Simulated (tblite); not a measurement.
C7H11FSSi.
Numbering: `[CH2:1]=[CH:2][Si@@H:3]([S:4][CH3:5])[C:6]1=[CH:7][CH2:8][C@H:9]1[F:10]` (hydrogens: H11, H12 on C1; H13 on C2; H14 on Si3; H15, H16, H17 on C5; H18 on C7; H19, H20 on C8; H21 on C9)

Structure optimised with GFN2-xTB, isolated species.

**Question.** Give the optimised bond lengths and angles.

**Answer.** 
```
                  bond  length (pm)   order
                 C1=C2        132.3  double
                C2–Si3        187.9  single
                Si3–S4        215.2  single
                 S4–C5        181.9  single
                Si3–C6        188.0  single
                 C6=C7        134.0  double
                 C7–C8        150.0  single
                 C8–C9        154.6  single
                C9–F10        137.4  single
                 C6–C9        151.9  single
                C1–H11        107.9  single
                C1–H12        107.8  single
                C2–H13        108.2  single
               Si3–H14        146.7  single
C5–H15, C5–H16, C5–H17        108.5  single
                C7–H18        107.4  single
                C8–H19        108.9  single
                C8–H20        108.9  single
                C9–H21        109.3  single
```

Bonds in one row agree within 1 pm and their mean is given. Orders are formal, as drawn. A selection of angles:
```
    angle  degrees
C1–C2–Si3    123.7
C2–Si3–S4    104.5
C2–Si3–C6    109.8
S4–Si3–C6    111.3
Si3–S4–C5    100.8
Si3–C6–C7    135.0
Si3–C6–C9    132.9
 C7–C6–C9     92.0
 C6–C7–C8     95.8
 C7–C8–C9     85.1
C8–C9–F10    114.6
 C6–C9–C8     87.0
C6–C9–F10    116.0
```

Dihedral angles: C1–C2–Si3–S4 -171° (antiperiplanar); C2–Si3–S4–C5 -171° (antiperiplanar); C2–Si3–C6–C7 54° (synclinal); Si3–C6–C7–C8 -179° (antiperiplanar); C6–C7–C8–C9 3° (synperiplanar); C7–C8–C9–F10 -120° (anticlinal); Si3–C6–C9–C8 179° (antiperiplanar).

Si3 (SiH silicon) is distorted tetrahedral (angles from 104.5° to 114.0°). Of the pairs four or more bonds apart, F10···H15 is among the closest relative to their van der Waals radii: 2.41 Å, 90 % of the sum of Bondi's values. The 4-membered ring C6–C7–C8–C9 has internal angles of 85.1° to 95.8° (sum 360°, against 360° for a flat polygon); it is almost planar, 0.02 Å rms from its mean plane, widest ring torsion 3°. The C–C distances run from 1.323 Å (C1=C2, drawn double) to 1.546 Å (C8–C9, drawn single), a spread of 0.223 Å.

Point group: C1 (no symmetry element, even within 0.4 Å). GFN2-xTB frequencies show an imaginary mode (28i cm⁻¹), so the point is no minimum at that level.

These are computed values.

Wall times with 21 atoms in the input: GFN2-xTB harmonic vibrations run, 1.8 s; GFN2-xTB geometry optimisation, 3.1 s. They ran on one thread of Intel Xeon at 2.7 GHz. This isn't a like-for-like benchmark. The hosts were shared, so the times are rough.
